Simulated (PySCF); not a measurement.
Calculation: PBE-D3(BJ)/def2-TZVP // PBE0-D4/def2-TZVP run with PySCF. Gas-phase values, no solvent. Excitations are Tamm–Dancoff values on a coarser integration grid. The basis has no diffuse functions, so Rydberg states are missing or too high.

Reference species (SMILES): `[CH+]1C=CN=CC1` (not the most basic site) (charge +1, multiplicity 1).

```
Quantity                                        Result
-------------------------------------------  ---------
HOMO                                         -11.66 eV
LUMO                                          -9.88 eV
brightest of the four lowest singlets (TDA)    4.94 eV
```

After one change: the HOMO falls by 0.81 eV; the LUMO increases by 1.97 eV; the brightest of the four lowest singlets (TDA) goes up by 0.74 eV.

Task: What was changed between the two runs? The new species is one of these.
(A) `c1cc[nH+]cc1`
(B) `C1=CN=C[CH+]C1` (not the most basic site)
(C) `C1=CC[N+]C=C1` (not the most basic site)

Result: A, `c1cc[nH+]cc1`
